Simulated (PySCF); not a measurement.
PySCF input:

```python
from pyscf import gto, scf, dft

mol = gto.M(
    atom='''
    O    -1.08396401   -0.68875918   -0.14388065
    C    -0.05368150    0.01001548    0.00447233
    O    -0.24401730    1.19658453    0.32287183
    O     1.14037887   -0.53279095   -0.17912323
    H     1.82290855    0.13963195   -0.02577764
    ''',
    basis='def2-tzvpd',
    charge=0,
    spin=1,
    verbose=4,
)

mf = dft.UKS(mol, xc='m062x').density_fit(auxbasis='def2-universal-jkfit')
mf.grids.level = 4
mf.conv_tol = 1e-9
mf.max_cycle = 100
mf.max_memory = 1500
mf.kernel()
if not mf.converged:
    mf = mf.newton()
    mf.kernel(mf.make_rdm1())
for _ in range(2):
    mo, _, stable, _ = mf.stability(return_status=True)
    if stable:
        break
    mf.kernel(mf.make_rdm1(mo, mf.mo_occ))
mf.analyze()
```

Q: What final total energy does it print?

A: -264.33691 Eh (M06-2X/def2-TZVPD).

It need not be the lowest isomer of its formula.
